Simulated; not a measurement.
Cu(pzH)H (C₃H₅CuN₂). Total charge 0; singlet. Geometry PBE-D4/def2-SVP.

```xyz
11

C     0.585   -0.113   -0.954
C    -0.638   -0.685   -1.369
C    -1.470   -0.605   -0.254
Cu    1.818    1.128    1.447
N     0.511    0.292    0.329
N    -0.741   -0.016    0.731
H     1.515    0.027   -1.516
H    -0.885   -1.102   -2.351
H    -2.507   -0.917   -0.090
H    -1.018    0.207    1.689
H     2.832    1.785    2.339
```

Q: Estimate the orbital energies around the gap (eV) with HF/STO-3G, PBE-D4/def2-TZVP, PBE0-D4/def2-SVP, ωB97X-V/def2-TZVP, ωB97M-V/def2-TZVP.

A: 
```
orbital  HF/STO-3G  PBE-D4/def2-TZVP  PBE0-D4/def2-SVP  ωB97X-V/def2-TZVP  ωB97M-V/def2-TZVP
 HOMO−9     -15.85            -10.71            -12.38             -14.97             -14.81
 HOMO−8     -15.30             -9.87            -11.39             -14.03             -13.92
 HOMO−7     -14.81             -7.54             -8.78             -11.24             -11.17
 HOMO−6     -13.55             -7.27             -8.42             -10.81             -10.72
 HOMO−5     -12.51             -6.10             -7.05              -9.83              -9.80
 HOMO−4     -11.08             -5.22             -6.69              -9.59              -9.70
 HOMO−3     -10.47             -5.10             -6.47              -9.45              -9.52
 HOMO−2      -9.82             -5.00             -6.46              -9.45              -9.52
 HOMO−1      -9.13             -5.00             -6.45              -9.24              -9.32
   HOMO      -2.17             -4.60             -5.32              -7.95              -7.92
   LUMO       4.06             -1.84             -0.81               1.23               1.18
 LUMO+1       6.21             -0.61              0.62               2.01               1.55
 LUMO+2       7.09             -0.44              0.82               2.85               2.61
 LUMO+3       8.43              0.46              1.82               3.09               2.72
 LUMO+4      13.33              0.94              2.07               3.44               2.96
 LUMO+5      14.36              1.29              2.77               3.91               3.40
```

Time and hardware: 5 timed runs behind this (inputs of 11 atoms) needed 0.6 to 13 s of wall time each (median 3.6 s), on 4 threads of Arm Neoverse V1. Of these: PBE0-D4/def2-SVP single point, 2.1 s; PBE-D4/def2-TZVP single point, 3.6 s; wB97X-V/def2-TZVP single point, 11 s; wB97M-V/def2-TZVP single point, 13 s. Launch command: `dft run in.yaml --threads 4 --pin off --events-out ev --progress --plain --max-ram 4787MiB`. Each time covers all that its run computed. The hosts were shared with other jobs. The program was a development build.
